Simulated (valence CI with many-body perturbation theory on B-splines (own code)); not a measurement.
Pa51+: E2, M1 decay

Calculated by relativistic CI+MBPT: four valence electrons over a frozen Dirac-Fock core [Kr], a basis of 9 s, 9 p, 10 d, 8 f, 5 g, 3 h, 1 i functions for each j, with the one-electron correlation potential Σ1, the two-electron term Σ2, the three-electron term Σ3, Breit, model QED; selected CI, second order for the rest (own B-spline code, finite nucleus).

The last digits are not significant, and no measured levels were compared; by estimate large intervals hold to a few tenths of a per cent, small ones and those within an open d or f shell to about a per cent. The list stops below the first excitations out of the core. Only levels of the ground parity were solved; by the run's estimate the other parity begins above the list, which can be wrong where configurations are misplaced.

Lines 1 to 50 of 95 in falling wavelength, among levels below 1451300 cm⁻¹, chosen from the decays that carry over 1 % of a level's rate. Wavelengths and rates use the calculated energies. Electric multipoles are in the length gauge, E1 and E2 with the static RPA response of the core. Weak lines are less certain than strong ones. Lines between different terms over intervals too small for the method are left out, as are lines whose strength nearly cancels. The highest levels of a list are the least certain. Branching is blank where the lifetime is uncertain.

Levels are named by their leading jj configuration (3d3/2^4 stands for four electrons in 3d with j = 3/2), which in mixed levels can hold well under half, so a name can repeat and another be missing. Letters in brackets count levels of one name in rising energy.

```
λ vac (nm)                      Upper                      Lower  Type   A (s⁻¹)  Branch %
     794.4        (4d3/2^3 4d5/2) J=3        (4d3/2^3 4d5/2) J=2    M1  1.93e+01          
     650.8      (4d3/2^2 4d5/2^2) J=6      (4d3/2^2 4d5/2^2) J=5    M1  2.40e+01          
     390.2        (4d3/2^3 4d5/2) J=3        (4d3/2^3 4d5/2) J=4    M1  1.19e+02          
     149.7        (4d3/2^3 4d5/2) J=2        (4d3/2^3 4d5/2) J=1    M1  3.42e+03      65.2
     134.3  (4d3/2^2 4d5/2^2) J=2 [d]  (4d3/2^2 4d5/2^2) J=2 [c]    M1  3.16e+03       3.5
     78.73  (4d3/2^2 4d5/2^2) J=2 [d]  (4d3/2^2 4d5/2^2) J=2 [b]    M1  1.75e+03       2.0
     53.06  (4d3/2^2 4d5/2^2) J=2 [d]  (4d3/2^2 4d5/2^2) J=3 [a]    M1  3.59e+03       4.0
     45.02  (4d3/2^2 4d5/2^2) J=0 [b]      (4d3/2^2 4d5/2^2) J=1    M1  4.91e+04      11.7
     33.19    (4d3/2 4d5/2^3) J=4 [a]  (4d3/2^2 4d5/2^2) J=4 [c]    M1  3.42e+04       1.1
     32.77    (4d3/2 4d5/2^3) J=3 [a]  (4d3/2^2 4d5/2^2) J=4 [c]    M1  5.13e+04       1.5
     32.36    (4d3/2 4d5/2^3) J=1 [b]  (4d3/2^2 4d5/2^2) J=0 [b]    M1  1.89e+05       7.9
     31.95        (4d3/2 4d5/2^3) J=2  (4d3/2^2 4d5/2^2) J=2 [d]    M1  4.19e+04       1.6
     31.09    (4d3/2 4d5/2^3) J=3 [b]  (4d3/2^2 4d5/2^2) J=2 [d]    M1  6.79e+04       3.4
     30.70    (4d3/2 4d5/2^3) J=3 [a]  (4d3/2^2 4d5/2^2) J=2 [c]    M1  4.37e+04       1.3
     27.73  (4d3/2^2 4d5/2^2) J=2 [a]        (4d3/2^3 4d5/2) J=3    M1  4.44e+04       1.7
     26.79  (4d3/2^2 4d5/2^2) J=2 [a]        (4d3/2^3 4d5/2) J=2    M1  4.17e+05      16.1
     26.63    (4d3/2 4d5/2^3) J=3 [b]  (4d3/2^2 4d5/2^2) J=4 [c]    M1  2.29e+04       1.1
     26.53  (4d3/2^2 4d5/2^2) J=4 [a]        (4d3/2^3 4d5/2) J=3    M1  1.63e+05      10.4
     26.43    (4d3/2 4d5/2^3) J=3 [a]  (4d3/2^2 4d5/2^2) J=2 [b]    M1  5.92e+04       1.7
     26.26    (4d3/2 4d5/2^3) J=1 [b]  (4d3/2^2 4d5/2^2) J=2 [d]    M1  4.61e+05      19.3
     26.14  (4d3/2^2 4d5/2^2) J=3 [a]        (4d3/2^3 4d5/2) J=3    M1  9.02e+05      58.3
     26.13    (4d3/2 4d5/2^3) J=3 [c]  (4d3/2^2 4d5/2^2) J=2 [d]    M1  1.63e+05       9.4
     26.04    (4d3/2 4d5/2^3) J=3 [a]  (4d3/2^2 4d5/2^2) J=4 [b]    M1  1.33e+05       3.8
     25.88    (4d3/2 4d5/2^3) J=4 [a]  (4d3/2^2 4d5/2^2) J=3 [b]    M1  3.91e+04       1.3
     25.81        (4d3/2 4d5/2^3) J=2  (4d3/2^2 4d5/2^2) J=2 [c]    M1  1.03e+05       3.9
     25.31  (4d3/2^2 4d5/2^2) J=3 [a]        (4d3/2^3 4d5/2) J=2    M1  6.36e+05      41.1
     25.25    (4d3/2 4d5/2^3) J=3 [b]  (4d3/2^2 4d5/2^2) J=2 [c]    M1  3.89e+04       1.9
     25.04    (4d3/2 4d5/2^3) J=1 [a]  (4d3/2^2 4d5/2^2) J=2 [b]    M1  1.25e+05       3.0
     24.84  (4d3/2^2 4d5/2^2) J=4 [a]        (4d3/2^3 4d5/2) J=4    M1  1.40e+06      89.5
     24.77        (4d3/2^3 4d5/2) J=1              (4d3/2^4) J=0    M1  1.55e+06     100.0
     24.14        (4d3/2 4d5/2^3) J=5  (4d3/2^2 4d5/2^2) J=4 [b]    M1  6.45e+05      37.1
     23.95    (4d3/2 4d5/2^3) J=4 [a]      (4d3/2^2 4d5/2^2) J=5    M1  1.39e+05       4.4
     23.65    (4d3/2 4d5/2^3) J=1 [a]      (4d3/2^2 4d5/2^2) J=1    M1  8.09e+05      19.2
     23.45      (4d3/2^2 4d5/2^2) J=5        (4d3/2^3 4d5/2) J=4    M1  7.57e+05      99.9
     23.15  (4d3/2^2 4d5/2^2) J=3 [b]        (4d3/2^3 4d5/2) J=3    M1  2.20e+05      22.4
     23.09      (4d3/2^2 4d5/2^2) J=1        (4d3/2^3 4d5/2) J=2    M1  1.41e+06      99.4
     22.95    (4d3/2 4d5/2^3) J=4 [a]  (4d3/2^2 4d5/2^2) J=3 [a]    M1  7.18e+05      23.1
     22.92        (4d3/2 4d5/2^3) J=5      (4d3/2^2 4d5/2^2) J=6    M1  3.33e+05      19.1
     22.90    (4d3/2 4d5/2^3) J=3 [c]  (4d3/2^2 4d5/2^2) J=4 [c]    M1  8.07e+05      46.7
     22.82  (4d3/2^2 4d5/2^2) J=4 [b]        (4d3/2^3 4d5/2) J=3    M1  2.98e+05      97.3
     22.74    (4d3/2 4d5/2^3) J=3 [a]  (4d3/2^2 4d5/2^2) J=3 [a]    M1  1.18e+06      34.0
     22.73        (4d3/2 4d5/2^3) J=2  (4d3/2^2 4d5/2^2) J=2 [b]    M1  7.14e+05      26.9
     22.73  (4d3/2^2 4d5/2^2) J=2 [a]        (4d3/2^3 4d5/2) J=1    M1  2.13e+06      82.2
     22.71        (4d3/2 4d5/2^3) J=6      (4d3/2^2 4d5/2^2) J=6    M1  6.60e+05      46.0
     22.71    (4d3/2 4d5/2^3) J=4 [b]  (4d3/2^2 4d5/2^2) J=4 [c]    M1  5.00e+05      27.7
     22.67  (4d3/2^2 4d5/2^2) J=0 [a]        (4d3/2^3 4d5/2) J=1    M1  3.47e+06     100.0
     22.66    (4d3/2 4d5/2^3) J=4 [a]  (4d3/2^2 4d5/2^2) J=4 [a]    M1  2.18e+06      70.0
     22.63      (4d3/2^2 4d5/2^2) J=6        (4d3/2^3 4d5/2) J=4    E2  3.82e+02          
     22.52  (4d3/2^2 4d5/2^2) J=2 [b]        (4d3/2^3 4d5/2) J=3    M1  9.51e+03       2.0
     22.49  (4d3/2^2 4d5/2^2) J=3 [b]        (4d3/2^3 4d5/2) J=2    M1  2.65e+04       2.7
```

Timing: the run behind this took 3.3 min of wall time on one thread of Intel Xeon Platinum 8259CL (Skylake/Cascade Lake). The host was shared with other jobs.
